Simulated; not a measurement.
# Nudged elastic band run: BClFH3O

Input file:

```yaml
crystal:
  periodic: [false, false, false]
  atoms:
    - { symbol: B, position_ang: [0.035617, -0.009456, 0.099485] }
    - { symbol: H, position_ang: [-0.015598, 0.574011, 1.172003] }
    - { symbol: F, position_ang: [1.167948, 0.094283, -0.631237] }
    - { symbol: Cl, position_ang: [-1.527584, 0.06433, -0.904161] }
    - { symbol: O, position_ang: [-0.006383, -1.668666, 0.565352] }
    - { symbol: H, position_ang: [-0.770425, -1.982749, 0.024398] }
    - { symbol: H, position_ang: [-0.308875, -1.693654, 1.496659] }
basis:
  gaussian: { orbitals: def2-SVP }
hamiltonian:
  xc: pbe
  dispersion: d4
neb:
  order_check: false
  images: 7
  f_tol: 0.03
  max_iterations: 60
  final_atoms:
    - { symbol: B, position_ang: [0.10345183, -0.4803116, -0.86953933] }
    - { symbol: H, position_ang: [-0.56123149, -0.36839887, 2.93011215] }
    - { symbol: F, position_ang: [1.24693265, 0.04229786, -1.29717203] }
    - { symbol: Cl, position_ang: [-1.4243054, 0.28701512, -1.35431196] }
    - { symbol: O, position_ang: [0.14696108, -1.57888939, -0.07792151] }
    - { symbol: H, position_ang: [-0.74075959, -1.88431607, 0.18144615] }
    - { symbol: H, position_ang: [-0.19634908, -0.63929806, 2.30988553] }
  initial_path:
    images:
      - { positions_ang: [[0.035617, -0.009456, 0.099485], [-0.015598, 0.574011, 1.172003], [1.167948, 0.094283, -0.631237], [-1.527584, 0.06433, -0.904161], [-0.006383, -1.668666, 0.565352], [-0.770425, -1.982749, 0.024398], [-0.308875, -1.693654, 1.496659]] }
      - { positions_ang: [[0.02951457, -0.00728715, 0.07639505], [-0.01294671, 0.42746045, 1.26575168], [1.16623408, 0.06803985, -0.63365414], [-1.54308475, 0.05498865, -0.91301756], [-0.06331864, -1.6539149, 0.55698072], [-0.73701053, -2.02495499, -0.03653805], [-0.26468801, -1.48623291, 1.5065813]] }
      - { positions_ang: [[0.02341214, -0.0051183, 0.0533051], [-0.01029543, 0.2809099, 1.35950036], [1.16452015, 0.0417967, -0.63607128], [-1.5585855, 0.04564729, -0.92187413], [-0.12025427, -1.6391638, 0.54860944], [-0.70359607, -2.06716097, -0.0974741], [-0.22050102, -1.27881181, 1.5165036]] }
      - { positions_ang: [[0.01730972, -0.00294946, 0.03021516], [-0.00764414, 0.13435935, 1.45324904], [1.16280623, 0.01555354, -0.63848842], [-1.57408625, 0.03630594, -0.93073069], [-0.17718991, -1.6244127, 0.54023816], [-0.6701816, -2.10936696, -0.15841015], [-0.17631404, -1.07139072, 1.52642591]] }
      - { positions_ang: [[0.01120729, -0.00078061, 0.00712521], [-0.00499285, -0.0121912, 1.54699772], [1.1610923, -0.01068961, -0.64090556], [-1.589587, 0.02696458, -0.93958726], [-0.23412555, -1.60966159, 0.53186688], [-0.63676714, -2.15157294, -0.2193462], [-0.13212705, -0.86396963, 1.53634821]] }
      - { positions_ang: [[0.03426842, -0.12066336, -0.21204093], [-0.14405251, -0.10124312, 1.89277633], [1.18255239, 0.00255726, -0.80497218], [-1.5482666, 0.09197722, -1.04326843], [-0.13885389, -1.60196854, 0.37941979], [-0.66276525, -2.08475872, -0.11914811], [-0.14818255, -0.80780174, 1.72973254]] }
      - { positions_ang: [[0.05732956, -0.2405461, -0.43120706], [-0.28311217, -0.19029503, 2.23855493], [1.20401247, 0.01580412, -0.96903879], [-1.5069462, 0.15698985, -1.14694961], [-0.04358223, -1.59427549, 0.22697269], [-0.68876336, -2.0179445, -0.01895003], [-0.16423806, -0.75163384, 1.92311687]] }
      - { positions_ang: [[0.08039069, -0.36042885, -0.6503732], [-0.42217183, -0.27934695, 2.58433354], [1.22547256, 0.02905099, -1.13310541], [-1.4656258, 0.22200249, -1.25063078], [0.05168942, -1.58658244, 0.07452559], [-0.71476147, -1.95113029, 0.08124806], [-0.18029357, -0.69546595, 2.1165012]] }
      - { positions_ang: [[0.10345183, -0.4803116, -0.86953933], [-0.56123149, -0.36839887, 2.93011215], [1.24693265, 0.04229786, -1.29717203], [-1.4243054, 0.28701512, -1.35431196], [0.14696108, -1.57888939, -0.07792151], [-0.74075959, -1.88431607, 0.18144615], [-0.19634908, -0.63929806, 2.30988553]] }
```

Command:

```bash
$ dft run input.yaml --threads 1 --pin off --max-ram 2048MiB --backend cpu --events-out ev --progress --plain --runs-dir out
```

Output, in part (warnings, iteration lines, the closing report on the highest movable image, with atoms numbered from 0):

```
NEB end point (image 0): max|allowed force component| = 2.698e-2 eV/Å (the criterion of neb.relax_end_points is 1.000e-2)
NEB end point (image 8): max|allowed force component| = 1.788e-2 eV/Å (the criterion of neb.relax_end_points is 1.000e-2)
NEB iter   1: max|band force component| = 1.266e1 eV/Å  barrier→ = 2.8275 eV  barrier← = 3.5978 eV  Δτ_max = 0.1991 Å  (228 SCF iters)
NEB iter   2: max|band force component| = 4.086e0 eV/Å  barrier→ = 1.5650 eV  barrier← = 2.3353 eV  Δτ_max = 0.1949 Å  (225 SCF iters)
NEB iter   3: max|band force component| = 1.883e0 eV/Å  barrier→ = 1.2368 eV  barrier← = 2.0071 eV  Δτ_max = 0.2000 Å  (216 SCF iters)
NEB iter   4: max|band force component| = 6.189e0 eV/Å  barrier→ = 1.7136 eV  barrier← = 2.4840 eV  Δτ_max = 0.1007 Å  (210 SCF iters)
NEB iter   5: max|band force component| = 4.095e0 eV/Å  barrier→ = 1.1342 eV  barrier← = 1.9045 eV  Δτ_max = 0.1005 Å  (206 SCF iters)
NEB iter   6: max|band force component| = 1.758e0 eV/Å  barrier→ = 1.0191 eV  barrier← = 1.7894 eV  Δτ_max = 0.1918 Å  (194 SCF iters)
NEB iter   7: max|band force component| = 1.084e0 eV/Å  barrier→ = 0.9827 eV  barrier← = 1.7530 eV  Δτ_max = 0.1827 Å  (194 SCF iters)
NEB iter   8: max|band force component| = 8.142e-1 eV/Å  barrier→ = 0.9456 eV  barrier← = 1.7159 eV  Δτ_max = 0.0549 Å  (202 SCF iters)
NEB iter   9: max|band force component| = 6.873e-1 eV/Å  barrier→ = 0.9265 eV  barrier← = 1.6968 eV  Δτ_max = 0.1995 Å  (192 SCF iters)
NEB iter  10: max|band force component| = 7.264e-1 eV/Å  barrier→ = 0.8962 eV  barrier← = 1.6665 eV  Δτ_max = 0.0994 Å  (194 SCF iters)
NEB iter  11: max|band force component| = 3.434e0 eV/Å  barrier→ = 0.8877 eV  barrier← = 1.6580 eV  Δτ_max = 0.0447 Å  (198 SCF iters)
NEB iter  12: max|band force component| = 1.798e0 eV/Å  barrier→ = 0.8853 eV  barrier← = 1.6556 eV  Δτ_max = 0.0640 Å  (195 SCF iters)
NEB iter  13: max|band force component| = 4.002e-1 eV/Å  barrier→ = 0.8903 eV  barrier← = 1.6606 eV  CI = image 2  Δτ_max = 0.0439 Å  (193 SCF iters)
NEB iter  14: max|band force component| = 1.394e-1 eV/Å  barrier→ = 0.8879 eV  barrier← = 1.6582 eV  CI = image 2  Δτ_max = 0.1006 Å  (192 SCF iters)
NEB iter  15: max|band force component| = 3.097e0 eV/Å  barrier→ = 0.8873 eV  barrier← = 1.6577 eV  CI = image 2  Δτ_max = 0.0404 Å  (200 SCF iters)
NEB iter  16: max|band force component| = 1.857e0 eV/Å  barrier→ = 0.8872 eV  barrier← = 1.6575 eV  CI = image 2  Δτ_max = 0.0753 Å  (194 SCF iters)
NEB iter  17: max|band force component| = 8.201e-1 eV/Å  barrier→ = 0.8872 eV  barrier← = 1.6575 eV  CI = image 2  Δτ_max = 0.0183 Å  (174 SCF iters)
NEB iter  18: max|band force component| = 2.801e-1 eV/Å  barrier→ = 0.8872 eV  barrier← = 1.6575 eV  CI = image 2  Δτ_max = 0.0301 Å  (171 SCF iters)
NEB iter  19: max|band force component| = 8.354e-2 eV/Å  barrier→ = 0.8872 eV  barrier← = 1.6575 eV  CI = image 2  Δτ_max = 0.0116 Å  (157 SCF iters)
NEB iter  20: max|band force component| = 1.196e-1 eV/Å  barrier→ = 0.8872 eV  barrier← = 1.6575 eV  CI = image 2  Δτ_max = 0.0058 Å  (153 SCF iters)
NEB iter  21: max|band force component| = 4.526e-2 eV/Å  barrier→ = 0.8872 eV  barrier← = 1.6575 eV  CI = image 2  Δτ_max = 0.0040 Å  (144 SCF iters)
NEB iter  22: max|band force component| = 1.243e-2 eV/Å  barrier→ = 0.8872 eV  barrier← = 1.6575 eV  CI = image 2  Δτ_max = 0.0000 Å  (315 SCF iters)
Total energy: -17994.49652094 eV, -661.2855500369 hartree
Atom 0 at    -0.010630    -0.268914     0.005537 Å, force     0.000338    -0.000083    -0.000040 eV/Å
Atom 1 at    -0.132371     0.148204     1.324267 Å, force     0.000027    -0.000066     0.000037 eV/Å
Atom 2 at     1.162109     0.171691    -0.481828 Å, force    -0.000135    -0.000024     0.000044 eV/Å
Atom 3 at    -1.529881     0.187522    -0.865684 Å, force    -0.000074     0.000010     0.000039 eV/Å
Atom 4 at     0.036928    -1.772688     0.388529 Å, force    -0.000422     0.000273     0.000185 eV/Å
Atom 5 at    -0.822380    -2.174665     0.143609 Å, force     0.000159    -0.000275    -0.000199 eV/Å
Atom 6 at    -0.129075    -0.913051     1.308069 Å, force     0.000107     0.000165    -0.000067 eV/Å
Dipole moment:    -0.271267    -0.365486     0.352813 e Å
```

It converged. A vibrational analysis at the climbing image gives one clearly imaginary mode, 1230i cm⁻¹: a first-order saddle point. The orbitals stay closed-shell, which can raise the energy where a bond breaks towards radicals; this wasn't checked here.

Final band (atoms are numbered from 1 in the order of the input):

| image | path coordinate (Å) | energy (kJ/mol) | B1–H2 (Å) | O5–H7 (Å) | H2–H7 (Å) |
| --- | --- | --- | --- | --- | --- |
| 0 | 0.00 | 0.0 | 1.22 | 0.98 | 2.31 |
| 1 | 0.55 | 21.0 | 1.24 | 0.99 | 1.68 |
| 2 | 1.09 | 85.6 | 1.39 | 1.27 | 1.06 |
| 3 | 1.63 | -6.1 | 1.82 | 1.79 | 0.80 |
| 4 | 2.16 | -60.3 | 2.33 | 2.27 | 0.77 |
| 5 | 2.70 | -71.8 | 2.80 | 2.66 | 0.77 |
| 6 | 3.23 | -73.5 | 3.21 | 2.79 | 0.77 |
| 7 | 3.76 | -74.1 | 3.55 | 2.63 | 0.77 |
| 8 | 4.30 | -74.3 | 3.86 | 2.59 | 0.77 |

Run time: 3.9 min on 1 thread of Arm Neoverse V2, with other jobs on the host, peak memory 0.15 GiB.
